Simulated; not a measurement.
# Molecular dynamics of CaH$_{12}$Cl$_{2}$O$_{6}$

input.yaml

```yaml
crystal:
  lattice:
    - [6.838479, 0.0, 0.0]
    - [0.0, 6.838479, 0.0]
    - [0.0, 0.0, 6.838479]
  atoms:
    - { symbol: O, position: [1.07815131, 0.20197023, 0.49167935] }
    - { symbol: H, position: [1.06312525, 0.32956958, 0.56736701] }
    - { symbol: H, position: [0.95449633, 0.13086989, 0.49594481] }
    - { symbol: O, position: [0.48403398, 0.19933481, 0.08283537] }
    - { symbol: H, position: [0.55773523, 0.08378612, 0.03043871] }
    - { symbol: H, position: [0.46856111, 0.28349086, -0.03595197] }
    - { symbol: O, position: [0.7614855, 0.93427732, 0.96298638] }
    - { symbol: H, position: [0.82065727, 1.05889358, 0.91383664] }
    - { symbol: H, position: [0.86009457, 0.88829669, 1.06278266] }
    - { symbol: O, position: [0.60598614, 0.8638647, 0.47950293] }
    - { symbol: H, position: [0.73661966, 0.8520451, 0.41537769] }
    - { symbol: H, position: [0.58590693, 0.73378187, 0.53728798] }
    - { symbol: O, position: [0.10018044, 0.53254005, 0.67871578] }
    - { symbol: H, position: [0.07769802, 0.6297318, 0.57459509] }
    - { symbol: H, position: [0.24333732, 0.50246442, 0.6755775] }
    - { symbol: O, position: [0.40250011, 0.82087079, 0.10714775] }
    - { symbol: H, position: [0.52035482, 0.79459291, 0.02797946] }
    - { symbol: H, position: [0.30684449, 0.71492718, 0.0922339] }
    - { symbol: Ca, position: [0.35289878, 0.06530068, 0.36182102] }
    - { symbol: Cl, position: [1.02393056, 0.80912168, 0.31154828] }
    - { symbol: Cl, position: [0.49543148, 0.34938637, 0.64427067] }
basis:
  ecutwfc: 420.0
kpoints:
  mp_grid: { grid: [1, 1, 1] }
hamiltonian:
  xc: lda
scf:
  occupations: { method: fermi_dirac, width: 0.05 }
  lower_state_search: "off"
md:
  timestep: 0.5
  n_steps: 300
  ensemble: nvt_langevin
  temperature: 300.0
  initial_velocities: maxwell_boltzmann
  seed: 481146
  friction: 0.02
```

Command:

```bash
$ dft run input.yaml --threads 1 --pin off --max-ram 3072MiB --backend cpu --events-out ev --progress --plain --runs-dir out
```

It starts from a partly relaxed structure (largest force component 1.03 eV/Å).

Output, in part (step lines):

```
md step     0: t =     0.00 fs  T =   285.7 K  F+E_penalty+E_count = -7388.33894530 eV  E_kin = 0.775560 eV  (9 SCF iters)
md step     1: t =     0.50 fs  T =   276.9 K  F+E_penalty+E_count = -7388.33827722 eV  E_kin = 0.751639 eV  (7 SCF iters)
md step     2: t =     1.00 fs  T =   260.5 K  F+E_penalty+E_count = -7388.30823896 eV  E_kin = 0.707034 eV  (7 SCF iters)
md step     3: t =     1.50 fs  T =   242.3 K  F+E_penalty+E_count = -7388.26008969 eV  E_kin = 0.657653 eV  (7 SCF iters)
md step     4: t =     2.00 fs  T =   223.6 K  F+E_penalty+E_count = -7388.20943047 eV  E_kin = 0.607019 eV  (7 SCF iters)
md step     5: t =     2.50 fs  T =   200.2 K  F+E_penalty+E_count = -7388.17629484 eV  E_kin = 0.543372 eV  (6 SCF iters)
md step     6: t =     3.00 fs  T =   203.3 K  F+E_penalty+E_count = -7388.17133098 eV  E_kin = 0.551715 eV  (6 SCF iters)
md step     7: t =     3.50 fs  T =   211.4 K  F+E_penalty+E_count = -7388.18778098 eV  E_kin = 0.573928 eV  (6 SCF iters)
[... lines left out ...]
md step   300: t =   150.00 fs  T =   335.7 K  F+E_penalty+E_count = -7388.34472129 eV  E_kin = 0.911208 eV  (8 SCF iters)
```

The steps, from the saved trajectory:

| time (fs) | T (K) | potential energy less start (eV) |
| --- | --- | --- |
| 0.0 | 286 | 0.000 |
| 5.0 | 235 | 0.132 |
| 10.0 | 235 | 0.216 |
| 15.0 | 256 | 0.288 |
| 20.0 | 290 | 0.270 |
| 25.0 | 283 | 0.280 |
| 30.0 | 280 | 0.318 |
| 35.0 | 281 | 0.268 |
| 40.0 | 312 | 0.392 |
| 45.0 | 276 | 0.474 |
| 50.0 | 297 | 0.454 |
| 55.0 | 315 | 0.204 |
| 60.0 | 306 | 0.226 |
| 65.0 | 268 | 0.277 |
| 70.0 | 225 | 0.409 |
| 75.0 | 282 | 0.370 |
| 80.0 | 345 | 0.132 |
| 85.0 | 285 | 0.218 |
| 90.0 | 257 | 0.248 |
| 95.0 | 205 | 0.336 |
| 100.0 | 268 | 0.257 |
| 105.0 | 264 | 0.203 |
| 110.0 | 299 | 0.286 |
| 115.0 | 277 | 0.275 |
| 120.0 | 289 | 0.244 |
| 125.0 | 279 | 0.219 |
| 130.0 | 316 | 0.166 |
| 135.0 | 390 | -0.036 |
| 140.0 | 431 | -0.182 |
| 145.0 | 353 | -0.137 |
| 150.0 | 336 | -0.006 |

All steps were run. A run of 0.15 ps of so small a system gives no equilibrium averages. Limits of this set-up: coarse k mesh.

Mean squared displacements from the first frame to the last, about the centre of mass: O 0.17 Å², H 0.38 Å², Ca 0.02 Å², Cl 0.06 Å².

Last frame:

```xyz
21
Lattice="6.8385 0.0000 0.0000 0.0000 6.8385 0.0000 0.0000 0.0000 6.8385" Properties=species:S:1:pos:R:3
O 7.627 1.663 3.110
H 7.649 2.591 3.518
H 6.655 1.492 3.076
O 3.602 1.436 0.641
H 4.107 0.709 0.176
H 3.488 2.027 -0.176
O 5.016 6.223 6.580
H 5.063 5.984 5.666
H 5.750 5.828 7.112
O 4.303 5.702 3.811
H 5.223 5.887 3.442
H 4.162 4.816 3.502
O 0.877 3.965 4.263
H 0.796 4.691 3.580
H 1.836 3.818 4.495
O 2.847 5.553 1.043
H 3.534 5.650 0.326
H 2.019 5.302 0.583
Ca 2.638 0.484 2.521
Cl 6.898 5.608 1.998
Cl 3.459 2.678 4.574
```

Time of the run: 3.7 min on 1 thread of Arm Neoverse V2, on a shared host, peak memory 0.35 GiB.
